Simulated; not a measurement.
`NC#C[TeH]` + `O[SiH2][SiH3]` → `O[SiH]([SiH3])[TeH]` + `C#CN`  (formal exchange of groups at a Te–C bond)

Computed with an electronic-structure code on PBE0-D4/def2-TZVP structures; ΔE is electronic, products minus reactants. CCSD(T)/CBS is the MP2 limit (def2-TZVPP, def2-QZVPP) plus CCSD(T) − MP2 in def2-TZVPP, frozen cores. This one scheme is used for every species. DFT in def2-TZVPP. def2 core potentials past Kr. For Te outer-core shells are correlated without core-valence functions, which leaves a few kJ/mol of doubt a bond. Each species was taken in one conformer, which may not be the lowest.

```json
{"species": "`NC#C[TeH]`", "LC-ωPBE energy (Eh)": "-400.69952"}
{"species": "`O[SiH2][SiH3]`", "LC-ωPBE energy (Eh)": "-657.67824"}
{"species": "`O[SiH]([SiH3])[TeH]`", "LC-ωPBE energy (Eh)": "-925.76548"}
{"species": "`C#CN`", "LC-ωPBE energy (Eh)": "-132.64509"}
```

Question: Work out ΔE.

Answer: ΔE = (-925.76548) + (-132.64509) − (-400.69952) − (-657.67824) = -0.03281 Eh = -86.1 kJ/mol. CCSD(T)/CBS gives -94.4 kJ/mol.

Question: What do rigid-rotor, harmonic-oscillator terms from PBE0-D4/def2-TZVP frequencies (298.15 K, 1 bar) make of the CCSD(T)/CBS value? (Best estimate.)

Answer: the program gave: ΔZPE = +4.1 kJ/mol, ΔH = -89.4 kJ/mol, ΔS = -3 J/(mol·K), ΔG = -88.6 kJ/mol.

Largest T1 diagnostic among the species: 0.013.

From PBE to PBE0 (25 % exact exchange), in def2-TZVPP and without D4, ΔE moves by −3.1 kJ/mol. At CCSD(T), def2-SVP lies +5.9 kJ/mol from the extrapolated value and def2-TZVPP +8.8 kJ/mol.

Wall-clock times of runs on species here (6 to 10 atoms): LC-wPBE/def2-TZVPP single point (2 runs), 1.6 to 2.8 s each on 2 to 4 threads; CCSD(T)/def2-QZVPP single point, 2.9 min on 2 threads. The processor was Arm Neoverse V1 (where recorded). Some hosts were shared, so the times are rough. The program was a development build.
